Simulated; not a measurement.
Input:

```yaml
crystal:
  periodic: [false, false, false]
  atoms:
    - { symbol: B, position_ang: [0.0, 0.0, 0.0] }
    - { symbol: H, position_ang: [0.0, 0.0, 1.44] }
    - { symbol: F, position_ang: [1.1431, 0.0, -0.66] }
    - { symbol: F, position_ang: [-1.1431, 0.0, -0.66] }
    - { symbol: F, position_ang: [0.0, 0.0, 2.66] }
magnetization:
  spin_polarized: true
  initial_magnetization: 1
basis:
  gaussian: { orbitals: def2-SVP }
hamiltonian:
  xc: b3lyp
relax:
  f_tol: 0.15
  max_steps: 25
  restrain:
    - { distance: [1, 4], at: 0.92, k: 30.0 }
    - { distance: [0, 1], at: 2.39, k: 30.0 }
```

Run as:

```bash
$ dft run input.yaml --threads 1 --pin off --max-ram 2048MiB --backend cpu --events-out ev --progress --plain --runs-dir out
```

Hardware: 1 thread of Intel(R) Xeon(R) Platinum 8488C (Sapphire Rapids), on a shared host.

Roughly how long does this run take, and how much memory?

39 s, with a peak of 0.16 GiB, for 22 ionic steps.
